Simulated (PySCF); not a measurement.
C3H2F3, charge +1, singlet, at a GFN2-xTB geometry (a state made from the parent by changing its charge).

Input for PySCF:
```python
from pyscf import gto, scf, mcscf, mrpt
import numpy

mol = gto.Mole()
mol.atom = '''
    C    -1.750440    0.100387   -0.693288
    C    -0.668962    0.302812    0.110550
    F    -0.737445    1.074213    1.173206
    C     0.604778   -0.288368   -0.120689
    F     0.830140   -1.059079   -1.107455
    F     1.606345   -0.097718    0.628273
    H    -1.710585   -0.531675   -1.571759
    H    -2.693035    0.585952   -0.453896
'''
mol.basis = 'sto-3g'
mol.charge = 1
mol.spin = 0
mol.verbose = 3
mol.build()

mf = scf.RHF(mol)
mf.kernel()
mc = mcscf.CASCI(mf, 6, 4)
mc.fix_spin_(ss=0.0)
mc.kernel()
occ = numpy.linalg.eigvalsh(mc.fcisolver.make_rdm1(mc.ci, mc.ncas, mc.nelecas))[::-1]
ss = mc.fcisolver.spin_square(mc.ci, mc.ncas, mc.nelecas)[0]
print('natural occupations', occ.round(4), ' <S^2>', round(ss, 4))
e2 = mrpt.NEVPT(mc).kernel()
print('E(NEVPT2) = %.10f' % (mc.e_tot + e2))
```

**Question.** What does this run give for the SCF-reference Mulliken (on the basis functions themselves) charges in atom order, natural occupations of the active orbitals, SCF-reference HOMO energy, SCF-reference HOMO-LUMO gap, total energy, NEVPT2 correction?…

**Answer.** 
```yaml
SCF-reference Mulliken (on the basis functions themselves) charges in atom order: C1 0.02, C2 0.12, F3 -0.07, C4 0.56, F5 0.00, F6 0.02, H7 0.17, H8 0.18
natural_occupations_of_the_active_orbitals: 2.00, 1.92, 0.07, 0.01, 0.00, 0.00
SCF-reference HOMO energy: -15.75 eV
SCF-reference HOMO-LUMO gap: 11.36 eV
total_energy: -407.4339 Eh
NEVPT2 correction: -0.2157 Eh
```
